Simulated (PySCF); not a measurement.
Molfile (atoms numbered from 1):
```
C2H11GeNSi
     RDKit          3D

 16 15  0  0  0  0  0  0  0  0999 V2000
   -2.0029    0.3296    1.0573 C   0  0  0  0  0  0  0  0  0  0  0  0
   -1.0163    0.9564    0.2086 N   0  0  0  0  0  0  0  0  0  0  0  0
   -0.2475    0.0147   -1.1733 Ge  0  0  0  0  0  4  0  0  0  0  0  0
    0.9886   -1.2517   -0.3461 C   0  0  0  0  0  0  0  0  0  0  0  0
    1.8274   -0.5146    1.1723 Si  0  0  0  0  0  4  0  0  0  0  0  0
   -1.6286   -0.6439    1.4144 H   0  0  0  0  0  0  0  0  0  0  0  0
   -2.9857    0.1439    0.5768 H   0  0  0  0  0  0  0  0  0  0  0  0
   -2.1854    0.9383    1.9588 H   0  0  0  0  0  0  0  0  0  0  0  0
   -1.2567    1.9142   -0.0263 H   0  0  0  0  0  0  0  0  0  0  0  0
   -1.2910   -0.7271   -2.0504 H   0  0  0  0  0  0  0  0  0  0  0  0
    0.5104    1.0560   -2.0184 H   0  0  0  0  0  0  0  0  0  0  0  0
    1.7486   -1.5456   -1.0883 H   0  0  0  0  0  0  0  0  0  0  0  0
    0.4470   -2.1687   -0.0622 H   0  0  0  0  0  0  0  0  0  0  0  0
    0.8866   -0.4405    2.3291 H   0  0  0  0  0  0  0  0  0  0  0  0
    2.3592    0.8506    0.8764 H   0  0  0  0  0  0  0  0  0  0  0  0
    2.9838   -1.3762    1.5807 H   0  0  0  0  0  0  0  0  0  0  0  0
  1  2  1  0
  2  3  1  0
  3  4  1  0
  4  5  1  0
  1  6  1  0
  1  7  1  0
  1  8  1  0
  2  9  1  0
  3 10  1  0
  3 11  1  0
  4 12  1  0
  4 13  1  0
  5 14  1  0
  5 15  1  0
  5 16  1  0
M  END
```

Geometry: PBE0-D3(BJ)/def2-SVP; GIAO shifts from PySCF 2.14.0 with density-fitted response routines, gas phase, non-relativistic, averaged over equivalent atoms.

At PBE0/pcSseg-1 (171 basis functions, 25 s wall time on 1 thread of an Arm Neoverse V2, shared host):
```tsv
atoms	δ (ppm)
C1	33.5
C4	-11.6
N2	14.5
Ge3	-57.5
Si5	-68.8
H10/H11	4.71
H14/H15/H16	4.00
H6/H7/H8	2.57
H12/H13	0.11
H9	-0.45
```

Shifts are taken against calculated references (same method and geometry level): ¹³C (σref 184.41) and ²⁹Si (σref 351.99) and ¹H (σref 31.27) against TMS; ¹⁵N (σref 265.67) against NH3; ⁷³Ge (σref 1330.28) vs GeMe4.

Predict the values at KT3/pcSseg-2 on the same geometry.

Results:


```tsv
atoms	δ at KT3/pcSseg-2	change
C1	35.8	+2.3
C4	-8.8	+2.8
N2	23.5	+9.0
Ge3	-59.9	-2.4
Si5	-68.3	+0.5
H10/H11	4.76	+0.05
H14/H15/H16	3.93	-0.07
H6/H7/H8	2.72	+0.15
H12/H13	0.29	+0.18
H9	-0.03	+0.42
```

δ = σ(ref) − σ, references computed at the same level: ¹³C (181.31 ppm) and ²⁹Si (358.24 ppm) and ¹H (31.35 ppm) against TMS; NH3 for ¹⁵N (258.71 ppm); ⁷³Ge (1335.29 ppm) against GeMe4.

The largest change is at N2 (nitrogen bonded to C, Ge, H). Cost: 368 basis functions, 93 s wall time on 1 thread of an Arm Neoverse V2, shared host.

Relativistic effects, spin–orbit coupling among them, are left out; they matter for Ge and for the light atoms bonded to it. Experimental scales use liquid or dissolved standards, which lie at an offset from isolated NH3 (liquid NH3: subtract about 20 ppm).
